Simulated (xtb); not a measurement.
BF, charge -1, doublet, at a GFN2-xTB geometry (the spin is typed, not shown lowest); GFN2-xTB with ALPB(water) in xtb.

Starting point, a job that works:

The xtb input:
```
$ xtb mol.xyz --gfn 2 --chrg -1 --uhf 1 --alpb water --json

# file mol.xyz
2

B     -0.00000000    -0.00000000    -1.05967647
F      0.00000000     0.00000000     0.58870915
```

It converges to -6.03611 Eh.

Edit:
```diff
-F      0.00000000     0.00000000     0.58870915
+F     0,00000000    0.00000000    0.58870915
```

Q: What does the program do after this edit?

A: A coordinate of atom 2 has a decimal comma. The program accepts it and gives the same energy as the correct input, -6.03611 Eh, so here the slip does no harm. The coordinate is zero, however, so this does not show that a nonzero value with a comma would be read correctly.

Edit:
```diff
-$ xtb mol.xyz --gfn 2 --chrg -1 --uhf 1 --alpb water --json
+$ xtb mol.xyz --gfn 2 --chrg 0 --uhf 1 --alpb water --json
```

Q: What does the program do after this edit?

A: The charge was typed as 0, and the program computes closed-shell neutral BF despite `--uhf 1`. The run ends without an error, but with the wrong result: -5.82734 Eh against -6.03611 Eh for the correct input (131.0 kcal/mol). Signs: gap 1.74 eV in place of 0.00 eV; gradient norm 0.166 Eh/bohr in place of 0.013 Eh/bohr.

Edit:
```diff
-$ xtb mol.xyz --gfn 2 --chrg -1 --uhf 1 --alpb water --json
+$ xtb mol.xyz --gfn 2 --chrg -1 --uhf 1 --alpb methanlo --json
```

Q: Predict the outcome of the edited job.

A: The solvent name is misspelt. The program stops before any SCF cycle: `-1- solv_model_loadInternalParam: solvent: 'methanlo' is not parametrized`.

Edit:
```diff
 # file mol.xyz
-2
+3
```

Q: What happens when this is run?

A: The first line of the XYZ file counts one atom too many. The program stops before any SCF cycle: `-1- Error: Atom number missmatch in xyz file`.
